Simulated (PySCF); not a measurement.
# Excitation energy of Po by level of theory

Po [Xe] 4f14 5d10 6s2 6p4 (3P) → Po [Xe] 4f14 5d10 6s2 6p3 6d1 (5D), as a difference of total energies. All numbers are calculated (PySCF 2.14, a scalar-relativistic core potential, in aug-cc-pVTZ-PP with ECP60MDF (6s5p4d2f, 55 functions)). Correlated levels: valence: 5s2 5p6 5d10 frozen. The calculations carry no spin-orbit coupling.

| method | excitation energy (eV) |
| --- | --- |
| UHF | 5.972 |
| MP2 (valence) | 6.406 |
| SCS-MP2 (valence) | 6.560 |
| CCSD (valence) | 6.489 |
| CCSD(T) (valence) | 6.510 |

**Question.** How much does correlation contribute at CCSD(T) (valence)?

**Answer.** 6.510 − (5.972) = 0.538 eV, measured against UHF.

Spin-orbit coupling is strong in these open shells (close to jj coupling). The scalar numbers leave it out and a first-order estimate fails, so it can dominate the gap to the real levels.

The promoted electron is Rydberg-like, and one or two diffuse shells describe it only roughly, which tends to raise the upper state.
